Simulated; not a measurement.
GaEt2H (C4H11Ga). Total charge 0; triplet. Geometry PBE-D4/def2-SVP, that of the neutral singlet; atoms count from 1.

```csv
atom,x (Å),y (Å),z (Å)
Ga1,-0.123,0.350,-0.203
C2,-0.604,-1.432,-0.959
C3,-1.752,-1.447,-1.975
H4,-0.801,-2.127,-0.113
H5,0.335,-1.816,-1.424
H6,-1.928,-2.458,-2.402
H7,-2.710,-1.119,-1.519
H8,-1.558,-0.762,-2.827
C9,0.950,0.515,1.470
C10,1.580,1.889,1.735
H11,1.717,-0.290,1.470
H12,0.253,0.238,2.295
H13,2.113,1.929,2.709
H14,2.317,2.162,0.952
H15,0.818,2.696,1.746
H16,-0.607,1.672,-0.955
```

At PBE0-D4/def2-TZVP a singlet of charge 0 lies 4.32 eV below the triplet at the same geometry.

Question: Estimate the Mulliken populations from the PBE0/def2-TZVP orbitals of the program.

Answer: 
| atom | charge (e) | spin (α − β) |
| --- | --- | --- |
| Ga1 | -0.24 | 1.23 |
| C2 | -0.25 | 0.37 |
| C3 | -0.36 | -0.01 |
| H4 | 0.15 | 0.00 |
| H5 | 0.17 | 0.01 |
| H6 | 0.15 | 0.05 |
| H7 | 0.14 | 0.01 |
| H8 | 0.15 | 0.00 |
| C9 | -0.25 | 0.37 |
| C10 | -0.36 | -0.01 |
| H11 | 0.15 | 0.00 |
| H12 | 0.17 | 0.01 |
| H13 | 0.15 | 0.05 |
| H14 | 0.14 | 0.01 |
| H15 | 0.15 | 0.00 |
| H16 | -0.06 | -0.10 |
Mulliken values depend strongly on the basis.

Question: Where does the spin sit?

Answer: Summed by element: Ga 1.23, C 0.73, H 0.04, of 2 unpaired in all. Largest on single atoms: Ga1 1.23, C2 0.37, C9 0.37.

Question: And the Mayer bond orders between heavy atoms (over 0.3)?

Answer: Ga1–C2 0.75 (1.99 Å); Ga1–C9 0.75 (1.99 Å); C2–C3 1.04 (1.53 Å); C9–C10 1.04 (1.53 Å).
